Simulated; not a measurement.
C$_{3}$H$_{8}$N (SMILES CC[N]C), doublet, at a GFN2-xTB geometry.

Here is a job for the program.
Input:
```yaml
crystal:
  periodic: [false, false, false]
  atoms:
    - {symbol: C, position_ang: [1.82249360, 0.42793691, -0.09666739]}
    - {symbol: C, position_ang: [0.55432697, -0.40737668, 0.01411334]}
    - {symbol: N, position_ang: [-0.59535640, 0.39768399, -0.06065427]}
    - {symbol: C, position_ang: [-1.83286018, -0.24865504, 0.11188496]}
    - {symbol: H, position_ang: [2.70199571, -0.21038349, -0.06183143]}
    - {symbol: H, position_ang: [1.81986148, 0.98100061, -1.03152042]}
    - {symbol: H, position_ang: [1.86845501, 1.14159540, 0.72112510]}
    - {symbol: H, position_ang: [0.53618423, -1.16596861, -0.79256862]}
    - {symbol: H, position_ang: [0.56416073, -0.99443760, 0.95295569]}
    - {symbol: H, position_ang: [-2.37126942, 0.24233126, 0.93137094]}
    - {symbol: H, position_ang: [-1.77197261, -1.32823517, 0.31270060]}
    - {symbol: H, position_ang: [-2.44368277, -0.08112148, -0.78363751]}
basis:
  gaussian:
    orbitals: STO-3G
magnetization: {spin_polarized: true, initial_magnetization: 1}
correlation: {method: ccsd_t, electrons: outside_noble_gas}
accuracy: high
```

Q: What number of basis functions does CCSD(T)/STO-3G run with an electronic-structure code give?

A: 28

Q: Estimate the MP2 correlation energy that CCSD(T)/STO-3G returns for this input.

A: -0.1803 Eh

Q: Give the coupled-cluster correlation energy (without the perturbative part) at the level CCSD(T)/STO-3G.

A: -0.2438 Eh

Q: Estimate the total energy that CCSD(T)/STO-3G returns for this input.

A: -170.8226 Eh

Q: What T1 diagnostic does CCSD(T)/STO-3G give?

A: 0.006

Q: What is the computed SCF-reference <S^2> (CCSD(T)/STO-3G)?

A: 0.759
